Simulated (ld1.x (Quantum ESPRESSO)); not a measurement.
**LDA (PZ) TM dataset for francium, scalar-relativistic all-electron reference.**

Fr (Z = 87), norm-conserving Troullier–Martins (Kleinman–Bylander form), made with ld1.x (Quantum ESPRESSO) 7.5 (LDA (PZ), scalar-relativistic). Core [Xe] 4f14 5d10, reference 6s2 6p6 6d0 7s0 7p0 (charge +1). Waves: 6s (bound): rc 2.05 bohr; 6p (bound): rc 3.75 bohr; 5f channel at 0.35 Ry: rc 4.60 bohr; 6d (bound, empty): rc 4.38 bohr. Local part: the d channel. Core correction: a·sin(br)/r model core, default radius (core density twice the valence density).

What the tests gave:

- Cutoffs needed: 35 Ry and 55 Ry (the cutoffs (Ry, on a coarse ladder) from which the occupation-weighted sum of valence levels, in a spherical-Bessel basis at the reference potential, stays within 10 and 1 mRy of its value at 400 Ry)
- Ghost test: no extra level below or beside the all-electron valence levels (s, p, f, d tested) (spherical-Bessel basis up to 400 Ry, 20 bohr box)
- Largest excitation error: +564 meV (all-electron minus pseudo) for 6s1 6p6 6d0 7s1 7p0, out of 7 test configurations

Generation and tests took about 2.8 s on one core of a shared server CPU.
